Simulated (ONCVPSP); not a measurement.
**Cr: excitation energies, all-electron against ONCV**

| Item | Value |
| --- | --- |
| Element | Cr (Z = 24) |
| Generator | ONCVPSP 4.0.1 |
| Type | optimised norm-conserving Vanderbilt (ONCV) |
| Functional | PBEsol |
| Relativity | scalar-relativistic |
| Frozen core | [Ne] |
| Valence charge | 14 |
| Reference configuration | 3s2 3p6 3d5 4s1 |
| Partial waves | 3s+4s: rc 1.30 bohr, ncon 4, nbas 8, qcut 11.9 1/bohr, 2 projectors; 3p: rc 0.85 bohr, ncon 4, nbas 7, qcut 8.9 1/bohr, 3 projectors, debl 3.8 Ha; 3d: rc 1.10 bohr, ncon 4, nbas 8, qcut 7.3 1/bohr, 1 projector |
| Local potential | polynomial inside 0.80 bohr (lpopt 2, dvloc0 -1 Ha) |
| Core correction | Teter function, fcfact 4, rcfact 1.6 |

Energies are relative to the spin-unpolarised reference configuration 3s2 3p6 3d5 4s1; without spin polarisation the order of configurations can differ from experiment. Not all tests gave a result: 1 of 4 tests not solved or not reliable.

| valence configuration | charge | ΔE all-electron (eV) | error AE − PS (meV) |
| --- | --- | --- | --- |
| 3s2 3p6 3d5 4s0 | +1 | 6.874 | +0.9 |
| 3s2 3p6 3d4 4s0 | +2 | 22.888 | -2.0 |
| 3s2 3p6 3d4 4s2 | 0 | -0.093 | +4.1 |

Levels in the configuration 3s2 3p6 3d4 4s0:

```json
{"level": "3s", "all-electron (eV)": "-94.881", "pseudo (eV)": "-94.897"}
{"level": "3p", "all-electron (eV)": "-66.312", "pseudo (eV)": "-66.328"}
{"level": "3d", "all-electron (eV)": "-22.813", "pseudo (eV)": "-22.817"}
```

Note: ghosts flagged at negative energy: p at -1350.8 eV; GHOST(+) flags only above 600 eV. A true bound ghost makes a file unfit for plane-wave use.

The ONCVPSP run behind this took 5.3 s of wall time on one thread (processor not recorded).
